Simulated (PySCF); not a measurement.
H₄BFO (SMILES BF.O), singlet, geometry from GFN2-xTB; PBE0/6-31G (PySCF).

A correct input:

Input for PySCF:
```python
from pyscf import gto, scf, dft

mol = gto.M(
    atom='''
B    -0.69777348    0.19421982    0.15851956
H    -0.96558670    0.44611225    1.28270767
H    -1.55593094   -0.15856471   -0.57502081
F     0.16387126    1.10595914   -0.41205617
O     0.35177969   -1.14931109    0.26230466
H     1.08692168   -0.77713300    0.76692660
H     0.63438445   -1.24065719   -0.65714301
''',
    basis='6-31g',
    verbose=4,
)

mf = dft.RKS(mol)
mf.xc = 'pbe0'
mf.kernel()
```

It converges to -202.08046 Eh.

Edit:
```diff
 mf = dft.RKS(mol)
-mf.xc = 'pbe0'
+mf.xc = '0.25*HF + 0.75*PBE + PBE'
 mf.kernel()
```

Task: What happens when this is run?

Result: The text has no comma between exchange and correlation. The run ends without an error, but with the wrong result: -227.00894 Eh against -202.08046 Eh for the correct input (-24.93 Eh). Signs: functional in use 0.25*HF + 0.75*PBE + PBE in place of pbe0.

Edit:
```diff
 mf = dft.RKS(mol)
-mf.xc = 'pbe0'
+mf.xc = '0.25*HF + PBE, PBE'
 mf.kernel()
```

Task: Predict the outcome of the edited job.

Result: The exchange weights add up to more than one. The run ends without an error, but with the wrong result: -208.02017 Eh against -202.08046 Eh for the correct input (-5.94 Eh). Signs: functional in use 0.25*HF + PBE, PBE in place of pbe0.
